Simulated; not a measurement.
Program: an electronic-structure code. Geometries: PBE0-D4/def2-TZVP. ΔE: electronic, gas phase. CBS: MP2 limit from def2 TZ/QZ plus the TZ coupled-cluster correction, frozen cores. This one scheme is used for every species. DFT in def2-TZVPP. Each species was taken in one conformer, which may not be the lowest.

`CO[SiH2]OC` + `C#N` → `CO[SiH2]C#N` + CH₃OH  (formal exchange of groups at the Si–O bond)

```csv
species,PBE-QIDH energy (Eh)
`CO[SiH2]OC`,-520.64039
`C#N`,-93.33203
`CO[SiH2]C#N`,-498.32319
CH₃OH,-115.62483
```

(1) Work out ΔE.

Largest T1 diagnostic among the species: 0.014.

Results:

(1) ΔE = (-498.32319) + (-115.62483) − (-520.64039) − (-93.33203) = 0.02440 Eh = +0.66 eV. CCSD(T)/CBS gives +0.69 eV.

Leaving LDA and LC-ωPBE aside and taking each functional with its dispersion term where it has one, the values, not all of them listed here, spread over 0.12 eV, from PBE-D4 to CAM-B3LYP-D4. LDA lies +0.10 eV from PBE without D4. From BLYP to BHLYP (50 % exact exchange), in def2-TZVPP and without D4, ΔE moves by +0.07 eV.

Wall times of runs on species here (3 to 13 atoms): PBE-D4/def2-TZVPP single point (4 runs), 0.35 to 3.5 s each; PBE0-D4/def2-TZVP vibrational analysis (4 runs), 3.6 s to 3.4 min each. They ran on 2 to 4 threads of Arm Neoverse N1 or Intel Xeon Platinum 8259CL (where recorded). Some hosts were shared, and the program was a development build.
